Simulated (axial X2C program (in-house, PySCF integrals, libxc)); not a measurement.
Cf: configurations by level of theory

Calculated with an in-house all-electron X2C program for linear molecules (integrals from PySCF), basis dyall-cv3z (cores contracted in-house), spin-free (one-electron X2C) and two-component (2c, atomic mean-field Coulomb and Gaunt terms). Energies in eV from the lowest row of each column (rows without correlated energies are left out; n/a marks j-coupled starts, which PBE0 does not hold); electrons by l are Mulliken totals of the Hartree–Fock solution, and PBE0 can relax to another configuration under the same block occupation. Coupled cluster uses truncated natural virtuals with an MP2 remainder. Frozen shells in the correlated columns: 5 s, 4 p, 3 d, 1 f.

Spin-free determinants:

```json
{"electrons by l": "s14 p30 d30 f24", "M_S, M_L": "2, 5", "HF": "0.00", "MP2": "0.00", "CCSD(T)": "0.00", "PBE0": "0.05"}
{"electrons by l": "s14 p30 d30 f24", "M_S, M_L": "2, 6", "HF": "0.05", "MP2": "0.02", "CCSD(T)": "0.06", "PBE0": "0.27"}
{"electrons by l": "s14 p30 d30 f24", "M_S, M_L": "2, 3", "HF": "0.36", "MP2": "0.26", "CCSD(T)": "0.22", "PBE0": "0.00"}
{"electrons by l": "s14 p30 d30 f24", "M_S, M_L": "2, 0", "HF": "0.89", "MP2": "0.65", "CCSD(T)": "0.57", "PBE0": "0.21"}
{"electrons by l": "s14 p30 d30 f24", "M_S, M_L": "2, 1", "HF": "1.00", "MP2": "0.71", "CCSD(T)": "0.66", "PBE0": "0.30"}
```

Two-component determinants:

```csv
electrons by l,2M_J,HF,MP2,CCSD(T),PBE0
s14 p30 d30 f24,16,0.00,0.00,0.00,0.05
s14 p30 d30 f24,14,0.04,0.06,0.02,0.00
s14 p30 d30 f24,10,0.59,0.48,0.39,0.25
```

Tabulated ground level (NIST Atomic Spectra Database): J = 8; in such heavy atoms levels mix terms and configurations.

Spin-free rows of one term, and 2c rows of one J level, should be degenerate; broken spherical symmetry, the missing current term of PBE0 and determinants that mix terms or J levels spread them. The search is wide but not exhaustive and can miss a configuration; gaps between s and d configurations can be off by some tenths of an eV with this basis and core.

The run took 8 min on 1 thread of Arm Neoverse V1 (shared host).
